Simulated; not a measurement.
Reactions of C2H4ClNOSi, SMILES `C[Si](O)(Cl)C#N`.

Isolated molecules relaxed with PBE0-D4/def2-TZVP; ΔE leaves out vibrations. CCSD(T)/CBS is the MP2 limit (def2-TZVPP, def2-QZVPP) plus CCSD(T) − MP2 in def2-TZVPP, frozen cores. This one scheme is used for every species, atoms too. DFT in def2-TZVPP. No spin–orbit coupling; open shells (•) take unrestricted orbitals. Spin–orbit coupling would lower the free atoms: a little for C, Cl, O, Si. One conformer a species, not always the lowest.

```
                                             reaction  ωB97M-V (kJ/mol)  ωB97X-V (kJ/mol)  CCSD/CBS(def2) (kJ/mol)  PBE-D4 (kJ/mol)
`C[Si](O)(Cl)C#N` → 2 C• + Cl• + 4 H• + N• + O• + Si•              4197              4185                     4098             4278
    `C[Si](O)(Cl)C#N` + CH₄ → `C[Si](C)(Cl)C#N` + H₂O               105               105                      103               97
               `C[Si](O)(Cl)C#N` → `CC#N` + `O[Si]Cl`               185               200                      196              177
   `C[Si](O)(Cl)C#N` + HCl → `C[Si](Cl)(Cl)C#N` + H₂O                15                16                       14                8
    `C[Si](O)(Cl)C#N` + H₂S → `C[Si](O)(S)Cl` + `C#N`               -24               -23                      -24              -28
 `C[Si](O)(Cl)C#N` + CH₃OH → `CO[Si](C)(O)Cl` + `C#N`               -76               -76                      -78              -66
```

Task: Give the CCSD(T)/CBS values in the same order. (An estimate is asked.)

Result: the program gave: 4179, 101, 198, 12, -25, -76 kJ/mol.

Largest T1 diagnostic: 0.014, for `C#N`.

Wall times of runs on species here (2 to 13 atoms): PBE-D4/def2-TZVPP single point (13 runs), 0.2 to 4.6 s each on 2 to 4 threads, plus one NVIDIA H100 GPU for one of the runs; MP2/def2-QZVPP single point (5 runs), 2.9 to 34 s each on 2 to 4 threads, plus one NVIDIA H100 GPU for 2 of the runs. They ran on various AMD EPYC, Arm Neoverse and Intel Xeon processors (where recorded). Some hosts and some GPUs were shared, and the program was a development build.
